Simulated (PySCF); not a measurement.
Intended: Cl2Zn, triplet, geometry from GFN2-xTB (such geometries of metal compounds can be far from the true shape) (a higher spin typed on purpose: for a closed-shell molecule this is an excited state), HF/STO-3G run with PySCF.

Here is a job for PySCF.
```python
from pyscf import gto, scf

mol = gto.M(
    atom='''
Zn
Cl 1 2.425766
Cl 1 2.425766 2 66.472157
''',
    basis='sto-3g',
    charge=0,
    verbose=4,
)

mf = scf.UHF(mol)
mf.kernel()
```

It wrote (shortened):

```
cycle= 8 E= -2666.48220633949  delta_E= 0.00262  |g|= 0.0139  |ddm|= 0.154
cycle= 9 E= -2666.4823165392  delta_E= -0.00011  |g|= 0.0139  |ddm|= 0.0227
cycle= 10 E= -2666.48121664484  delta_E= 0.0011  |g|= 0.0128  |ddm|= 0.0689
cycle= 11 E= -2666.47800383989  delta_E= 0.00321  |g|= 0.0151  |ddm|= 0.293
cycle= 12 E= -2666.47767549817  delta_E= 0.000328  |g|= 0.0134  |ddm|= 0.082
cycle= 13 E= -2666.47781111748  delta_E= -0.000136  |g|= 0.0108  |ddm|= 0.0492
cycle= 14 E= -2666.47799093182  delta_E= -0.00018  |g|= 0.0102  |ddm|= 0.0249
cycle= 15 E= -2666.47776766873  delta_E= 0.000223  |g|= 0.00974  |ddm|= 0.021
cycle= 16 E= -2666.47645593561  delta_E= 0.00131  |g|= 0.015  |ddm|= 0.136
cycle= 17 E= -2666.47316652373  delta_E= 0.00329  |g|= 0.0101  |ddm|= 0.353
cycle= 18 E= -2666.47358875773  delta_E= -0.000422  |g|= 0.00881  |ddm|= 0.0653
cycle= 19 E= -2666.47333053359  delta_E= 0.000258  |g|= 0.0089  |ddm|= 0.0514
cycle= 20 E= -2666.47318933545  delta_E= 0.000141  |g|= 0.00885  |ddm|= 0.0181
cycle= 21 E= -2666.47281711625  delta_E= 0.000372  |g|= 0.00817  |ddm|= 0.05
cycle= 22 E= -2666.47063519553  delta_E= 0.00218  |g|= 0.00948  |ddm|= 0.346
cycle= 23 E= -2666.47121726003  delta_E= -0.000582  |g|= 0.0102  |ddm|= 0.102
cycle= 24 E= -2666.46925754062  delta_E= 0.00196  |g|= 0.0148  |ddm|= 0.316
cycle= 25 E= -2666.47140321864  delta_E= -0.00215  |g|= 0.00723  |ddm|= 0.332
cycle= 26 E= -2666.47189776719  delta_E= -0.000495  |g|= 0.0078  |ddm|= 0.0757
cycle= 27 E= -2666.47255192928  delta_E= -0.000654  |g|= 0.00629  |ddm|= 0.091
cycle= 28 E= -2666.4717606959  delta_E= 0.000791  |g|= 0.00915  |ddm|= 0.13
cycle= 29 E= -2666.47175442128  delta_E= 6.27e-06  |g|= 0.00714  |ddm|= 0.123
cycle= 30 E= -2666.47195773862  delta_E= -0.000203  |g|= 0.00595  |ddm|= 0.0376
cycle= 31 E= -2666.47177409842  delta_E= 0.000184  |g|= 0.00604  |ddm|= 0.0291
cycle= 32 E= -2666.47241276039  delta_E= -0.000639  |g|= 0.00614  |ddm|= 0.121
cycle= 33 E= -2666.47225248911  delta_E= 0.00016  |g|= 0.00584  |ddm|= 0.0241
cycle= 34 E= -2666.46946263307  delta_E= 0.00279  |g|= 0.0139  |ddm|= 0.431
cycle= 35 E= -2666.47060859703  delta_E= -0.00115  |g|= 0.00574  |ddm|= 0.181
cycle= 36 E= -2666.4698187423  delta_E= 0.00079  |g|= 0.00503  |ddm|= 0.129
cycle= 37 E= -2666.46766940305  delta_E= 0.00215  |g|= 0.0239  |ddm|= 0.335
cycle= 38 E= -2666.46795088873  delta_E= -0.000281  |g|= 0.0226  |ddm|= 0.07
cycle= 39 E= -2666.46709139962  delta_E= 0.000859  |g|= 0.0303  |ddm|= 0.134
cycle= 40 E= -2666.46722050432  delta_E= -0.000129  |g|= 0.0304  |ddm|= 0.0275
cycle= 41 E= -2666.46816392858  delta_E= -0.000943  |g|= 0.0172  |ddm|= 0.132
cycle= 42 E= -2666.47006787846  delta_E= -0.0019  |g|= 0.00548  |ddm|= 0.305
cycle= 43 E= -2666.4694311037  delta_E= 0.000637  |g|= 0.00498  |ddm|= 0.125
cycle= 44 E= -2666.46915333979  delta_E= 0.000278  |g|= 0.00465  |ddm|= 0.0481
cycle= 45 E= -2666.46844847974  delta_E= 0.000705  |g|= 0.00461  |ddm|= 0.129
cycle= 46 E= -2666.4685938851  delta_E= -0.000145  |g|= 0.00455  |ddm|= 0.0304
cycle= 47 E= -2666.46841656583  delta_E= 0.000177  |g|= 0.00444  |ddm|= 0.0318
cycle= 48 E= -2666.46715712209  delta_E= 0.00126  |g|= 0.00534  |ddm|= 0.266
cycle= 49 E= -2666.46726775362  delta_E= -0.000111  |g|= 0.00348  |ddm|= 0.0345
cycle= 50 E= -2666.46694215967  delta_E= 0.000326  |g|= 0.00404  |ddm|= 0.136
SCF not converged.
SCF energy = -2666.46694215967 after 50 cycles  <S^2> = 0.00042999183  2S+1 = 1.0008596
```

### Question
Find the mistake and give the fix.

### Answer
spin was left out for an open shell. The run doesn't converge: `SCF not converged.`. Mend: spin=2.
```diff
     charge=0,
+    spin=2,
 )
```
The mended run converges to -2666.68321 Eh.
